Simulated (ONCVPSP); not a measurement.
What one change does to a pseudopotential (curium (Cm), ONCV)

- Element: curium
- Generator: ONCVPSP 4.0.1
- Type: optimised norm-conserving Vanderbilt (ONCV)
- Functional: LDA (Perdew-Zunger)
- Relativity: scalar-relativistic
- Frozen core: [Xe] 4f14 5d10
- Valence charge: 18
- Reference configuration: 5f7 6s2 6p6 6d1.5 7s1.5
- Partial waves: 6s+7s: rc 2.45 bohr, ncon 4, nbas 9, qcut 4 1/bohr, 3 projectors, debl 1.3 Ha; 6p: rc 1.95 bohr, ncon 5, nbas 8, qcut 3.7 1/bohr, 3 projectors, debl 3.6 Ha; 6d: rc 2.65 bohr, ncon 4, nbas 7, qcut 3.6 1/bohr, 2 projectors, debl 1.3 Ha; 5f: rc 1.30 bohr, ncon 3, nbas 8, qcut 11.5 1/bohr, local
- Local potential: the f channel
- Core correction: polynomial model core, fcfact 0.75

All-electron outer shells of the reference configuration (LDA (Perdew-Zunger), scalar-relativistic, ld1.x):

```json
{"shell": "5d", "level (eV)": "-120.63", "outermost node (bohr)": "0.40", "outermost maximum (bohr)": "0.73"}
{"shell": "6s", "level (eV)": "-55.86", "outermost node (bohr)": "0.71", "outermost maximum (bohr)": "1.23"}
{"shell": "6p", "level (eV)": "-25.71", "outermost node (bohr)": "0.82", "outermost maximum (bohr)": "1.49"}
{"shell": "5f", "level (eV)": "-6.52", "outermost node (bohr)": "0.40", "outermost maximum (bohr)": "0.91"}
{"shell": "7s", "level (eV)": "-4.58", "outermost node (bohr)": "1.60", "outermost maximum (bohr)": "3.23"}
{"shell": "6d", "level (eV)": "-1.98", "outermost node (bohr)": "0.98", "outermost maximum (bohr)": "2.28"}
```

Change: f: qcut 13.3.

Cutoffs: the cutoffs (Ha) at which the residual kinetic energy of the hardest occupied pseudo-wave falls to 1 and 0.1 mHa per electron; they do not see the model core or the augmentation charge, which bear on the density cutoff. Errors are all-electron minus pseudo energies relative to the spin-unpolarised reference configuration.

Problem. How do hardness, ghosts and transferability respond?

Solution. The potential gets harder (55 Ha and 61 Ha → 63 Ha and 72 Ha); both files keep a bound ghost (s); the errors of the 4 common tests hardly move; the range in which the d phases agree widens (upper end 1.9 → at the end of the scan). The waves are optimised to have the least kinetic energy above qcut, so the cutoff follows it (qcut²/2 in Ha).

```tsv
quantity	base	changed
cutoff, loose	55 Ha	63 Ha
cutoff, tight	61 Ha	72 Ha
loose cutoff by channel	s 5.0 Ha, p 44 Ha, d 5.4 Ha, f 55 Ha	s 5.0 Ha, p 44 Ha, d 5.4 Ha, f 63 Ha
bound ghosts	s	s
GHOST(+) flags under 300 eV	d at 55.5 eV, p at 173.9 eV	d at 36.8 eV, p at 135.6 eV
error for 5f7 6s2 6p6 6d1 7s2, meV [ΔE -1.28 eV]	-0.5	-0.5
error for 5f7 6s2 6p6 6d1 7s1, meV [ΔE 6.10 eV]	-2.8	-2.8
error for 5f7 6s2 6p6 6d1 7s0, meV [ΔE 19.25 eV]	-11	-11
error for 5f7 6s2 6p6 6d2 7s0, meV [ΔE 8.30 eV]	-15	-15
s: phases at 2.49 bohr within 0.05 rad from the reference energy up to (Ha; the scan ends near 5)	4.8	4.7
p: phases at 1.98 bohr within 0.05 rad from the reference energy up to (Ha; the scan ends near 5)	to the end of the scan	to the end of the scan
d: phases at 2.69 bohr within 0.05 rad from the reference energy up to (Ha; the scan ends near 5)	1.9	to the end of the scan
f: phases at 1.32 bohr within 0.05 rad from the reference energy up to (Ha; the scan ends near 5)	3.9	4.5
rms error of d²Exc/dni dnj with the model core, mHa	1.27	1.25
```

 A true bound ghost makes a file unfit for plane-wave use even where its test errors are small: the radial tests pick states by their node count and pass the ghost by.

Run times: of two timed runs behind this, the shorter took 6.1 s of wall time and the longer 6.3 s, on one thread (processor not recorded).
